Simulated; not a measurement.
The numbers below are computed, except where a source is named.
Ac16+, configuration [Xe] 4f14 5d5. Level of theory: scalar-relativistic Kohn-Sham, SCAN, spin-polarised, spherical densities, finite nucleus; open shells are filled with parallel spins first (spin-orbit coupling, left out, can overturn this in heavy ions); meta-GGA in the generalised Kohn-Sham scheme; Fermi nuclear charge, rms radius 5.6697 fm (a radial shooting solver on a logarithmic mesh with Libxc functionals). Some entries of the table are withheld. Estimate them.

orbital  occ.  eigenvalue (eV)  r(max) (bohr)
1s up       1        -107415.7       0.008615
1s down     1        -107415.6       0.008615
2s up       1        -20114.30        0.05076
2s down     1        -20113.51        0.05076
2p up       3        -16944.37        0.04302
2p down     3        -16943.54        0.04302
3s up       1        -5255.926         0.1433
3s down     1        -5255.544         0.1433
3p up       3        -4363.930         0.1453
3p down     3        -4363.443         0.1453
3d up       5        -3547.098         0.1188
3d down     5        -3546.271         0.1188
4s up       1        -1535.462         0.3200
4s down     1        -1534.060         0.3202
4p up       3        -1241.818         0.3401
4p down     3        -1240.537         0.3403
4d up       5              (1)         0.3436
4d down     5              (2)         0.3438
4f up       7        -598.4094         0.3012
4f down     7        -596.6483         0.3012
5s up       1              (3)         0.6682
5s down     1              (4)         0.6647
5p up       3        -457.8595         0.7347
5p down     3        -449.2565         0.7327
5d up       5        -351.8363         0.8159

Answer. 
(1) 4d up eigenvalue (eV): -931.2145
(2) 4d down eigenvalue (eV): -929.6600
(3) 5s up eigenvalue (eV): -550.7902
(4) 5s down eigenvalue (eV): -542.9900

Time and hardware: the calculation behind this took 0.23 s (wall time) on one thread (processor not recorded).
